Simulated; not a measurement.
Results of a calculation; reference values are marked as such.
Q: Species: Md66+. Configuration: [Ar] 3d10 4s2 4p5. Level of theory: non-relativistic Kohn-Sham, LDA (Slater exchange, Perdew-Wang correlation), spin-unpolarised, spherical densities, point nucleus; relativity is left out, which matters for an element this heavy (a radial shooting solver on a logarithmic mesh with Libxc functionals). Some entries of the table are withheld. Estimate them.

| orbital | occ. | eigenvalue (eV) | <1/r> (bohr^-1) | <r^2> (bohr^2) |
|---|---|---|---|---|
| 1s | 2 | -125994.8 | 100.4 | 0.0002992 |
| 2s | 2 | -25619.19 | 23.95 | 0.004544 |
| 2p | 6 | -25004.16 | 23.99 | 0.003326 |
| 3s | 2 | -9449.085 | 9.721 | (1) |
| 3p | 6 | (2) | 9.686 | 0.02346 |
| 3d | 10 | -8624.872 | 9.616 | 0.01746 |
| 4s | 2 | -4777.536 | 5.051 | 0.09324 |
| 4p | 5 | (3) | 5.009 | 0.09024 |

A: 
(1) 3s <r^2> (bohr^2): 0.02594
(2) 3p eigenvalue (eV): -9157.135
(3) 4p eigenvalue (eV): -4642.904

Time and hardware: the run behind this needed 0.06 s (wall time) on one thread (processor not recorded).
